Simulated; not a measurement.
1,2-elimination

Start structure (C2H7BFN, closed shell), relaxed at PBE0-D4/def2-TZVP:

```tsv
atom	x (Å)	y (Å)	z (Å)
B1	-0.2821	0.9375	-0.0142
C2	0.3159	-0.4059	0.5392
C3	-0.3722	-1.6513	-0.0202
N4	0.4792	1.9853	-0.5360
H5	1.4795	1.9495	-0.6060
F6	-1.6186	1.1104	0.0152
H7	1.3949	-0.4555	0.3606
H8	0.1953	-0.3920	1.6307
H9	-0.2307	-1.7325	-1.1013
H10	0.0193	-2.5657	0.4318
H11	-1.4479	-1.6215	0.1656
H12	0.0672	2.8415	-0.8656
```

The step: C₂H₇BFN ([CH3][CH2][B]([NH2])[F]) → BNHF ([NH][B][F]) + C₂H₆ (CC); bonds formed: C2–H5; bonds broken: B1–C2, N4–H5. Computed with an electronic-structure code (basis: def2-TZVPP and def2-QZVPP); correlated methods freeze the cores. Extrapolation: Hartree–Fock as exp(−7.88 √X), correlation as X^−2.97. Energies below are by CCSD(T) at an estimated basis limit (MP2 extrapolated from triple and quadruple zeta, plus CCSD(T) − MP2 in triple zeta).

Task: What are the electronic barrier and the energy of the step, from the start structure to the end structure? (To be estimated.)

Result: Computed: Barrier 351.7 kJ/mol; step energy 191.3 kJ/mol (uphill); reverse barrier, their difference, 160.5 kJ/mol. Barrier and step energy count from the start structure, the reverse barrier from the end structure.

The saddle point: One imaginary mode of 1183i cm⁻¹.
| pair | start (Å) | saddle (Å) | end (Å) |
| --- | --- | --- | --- |
| C2–H5 | 2.87 | 1.29 | 1.09 |
| B1–C2 | 1.57 | 1.82 | 3.52 |
| N4–H5 | 1.00 | 1.46 | 3.35 |

Zero-point energy (harmonic, PBE0-D4): ZPE is 262.4 kJ/mol at the start and 243.4 kJ/mol at the saddle, so the barrier goes from 351.7 to 332.7 kJ/mol.

No T1 diagnostic of these runs exceeds 0.013.

Labels in which every atom is bracketed show which atoms are joined, not bond orders.

For scale, one of the runs: CCSD(T)/def2-TZVPP, 253 basis functions, launched by `dft run in.yaml --threads 4 --pin off --events-out ev --progress --plain --max-ram 9574MiB`. Time: 2.6 min of wall clock on 4 CPU threads of an Arm Neoverse V2; the host was shared. Peak host memory: 6 GiB.
